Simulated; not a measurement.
The thorium ion Th+ inside a hard spherical wall (all orbitals vanish at R), configuration held at [Rn] 6d1 7s2 and not refilled when levels cross. All-electron calculation, scalar-relativistic Kohn-Sham, PBE, spin-unpolarised, spherical densities, finite nucleus; Fermi nuclear charge, rms radius 5.7848 fm. Program: a radial shooting solver on a logarithmic mesh with Libxc functionals. Eigenvalues in eV, with the zero of energy where the potential of the charges vanishes at infinity; a dash marks a level that is unbound or too diffuse for the functional's potential to be trusted. A positive occupied level is held by the wall or, in an anion where self-interaction has pushed it up, behind a barrier. The pressure on the wall is -dE/dV.

R (bohr)  E (hartree)  kinetic (hartree)    e(6s)    e(6p)    e(7s)   e(6d)  e(7p, empty)  e(7d, empty)  pressure (GPa)
free      -26433.2362          30776.808  -53.265  -30.617  -10.084  -9.529        -5.905             -               0
20        -26433.2362          30776.808  -53.265  -30.617  -10.084  -9.529        -5.905             -        < 0.0001
15        -26433.2362          30776.808  -53.265  -30.617  -10.084  -9.529        -5.905        -2.185        < 0.0001
12        -26433.2362          30776.809  -53.263  -30.615  -10.082  -9.527        -5.894        -1.913        0.000542
10        -26433.2358          30776.814  -53.240  -30.594  -10.064  -9.509        -5.817        -1.262          0.0140
7         -26433.2123          30777.008  -52.638  -30.023   -9.455  -8.997        -4.419         3.178            1.44
2         -26398.7136          30901.561   26.463   66.990   239.21  126.44        294.12        363.74           44900

Timing: 7 timed runs behind this took 0.17 to 0.19 s of wall time each (median 0.19 s), on one thread (processor not recorded).
